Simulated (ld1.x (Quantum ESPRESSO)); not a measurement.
# Building the ultrasoft potential for berkelium (Bk) (LDA (PZ), scalar-relativistic).

| Property | Result |
| --- | --- |
| Element | berkelium |
| Generator | ld1.x (Quantum ESPRESSO) 7.5 |
| Type | ultrasoft |
| Functional | LDA (PZ) |
| Relativity | scalar-relativistic |
| Frozen core | [Xe] 4f14 5d10 |
| Valence charge | 19 |
| Reference configuration | 5f9 6s2 6p6 6d0 7s2 7p0 |
| Partial waves | 6s (bound): rcut 2.05, rcutus 2.25 bohr; 7s (bound): rcut 2.05, rcutus 2.25 bohr; 6p (bound): rcut 2.65, rcutus 3.25 bohr; 7p (bound, empty): rcut 2.65, rcutus 3.25 bohr; 6d (bound, empty): rcut 2.25, rcutus 2.85 bohr; 6d channel at 4.1 Ry: rcut 2.25, rcutus 2.85 bohr; 5f (bound): rcut 0.80, rcutus 1.05 bohr; 5f channel at 0.1 Ry: rcut 0.80, rcutus 1.05 bohr |
| Local potential | all-electron potential smoothed inside 1.55 bohr (lloc = -1) |
| Core correction | Bessel-smoothed model core, default radius (core density twice the valence density) |
| Augmentation charge | PSQ, inside the norm-conserving radii |

Poles of the logarithmic derivatives, all-electron (AE) and pseudo (PS). Narrow ghost or core levels that the grid stepped over were put in at their known energies. s: poles at -4.0, 0.9 (AE) and -4.0, -3.9, 0.9 (PS) Ry. p: poles at -1.7, 2.2 (AE) and -1.7, -0.7, 0.8 (PS) Ry. d: poles at 0.4, 4.2 (AE) and 0.4, 4.2 (PS) Ry. f: poles at -0.2, 2.7 (AE) and -0.2, 2.7 (PS) Ry. Test radius 3.56 bohr.

* Ghost test: ghost state, extra bound levels that the all-electron valence spectrum of the same l lacks: s at -53.7 eV (p not tested); a true bound ghost makes a file unfit for plane-wave use (spherical-Bessel basis up to 400 Ry, 20 bohr box)
* Configuration tests: test run stopped at test 2 of 9 (negative rho)
* Lowest eigenvalue of the overlap operator: -0.68 (p channel); it is negative, so in a basis up to 400 Ry S is not positive definite and the file is unfit for use
* Density cutoff estimated by the generator: 783 Ry

Note: ghost state, extra bound levels that the all-electron valence spectrum of the same l lacks: s at -53.7 eV (p not tested). A true bound ghost makes a file unfit for plane-wave use. Its overlap operator is not positive definite in a basis up to 400 Ry (lowest eigenvalue p -0.68), so the file is unfit for use: the generalised eigenproblem breaks down once the basis is large enough, and its test numbers describe a broken file.

Time and hardware: the calculation behind this needed 2.4 s (wall time) on one thread (processor not recorded).
